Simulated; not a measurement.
Values are calculated unless marked as measured or tabulated.
Q: These are the eigenvalues of the occupied orbitals of an atom or ion with whole-number occupations (hartree). Code: a radial shooting solver on a logarithmic mesh with Libxc functionals. Model: Dirac Kohn-Sham, BLYP, spin-unpolarised, spherical densities, finite nucleus; Fermi nuclear charge, rms radius of each element as measured or else 0.836 A^(1/3) + 0.57 fm.

orbital  eigenvalue
1s1/2     -5867.666
2s1/2     -1484.530
2p1/2     -1469.680

Which element is it, and in what charge state? The configuration may be excited. Open shells, if any, fill j = l - 1/2 first.

A: Z = 101, mendelevium, charge +96: Md96+ in [He] 2s2 2p1. The list shows which subshells hold electrons but not how many an open one holds; the 1s level, -5867.7 hartree, gives Z - s = 108.3 by -(Z - s)^2/2, which with screening and relativity narrows Z to a few neighbours, and the depths of the outer levels then fix element, charge and occupations together.

The calculation behind this took 0.03 s of wall time on one thread (processor not recorded).
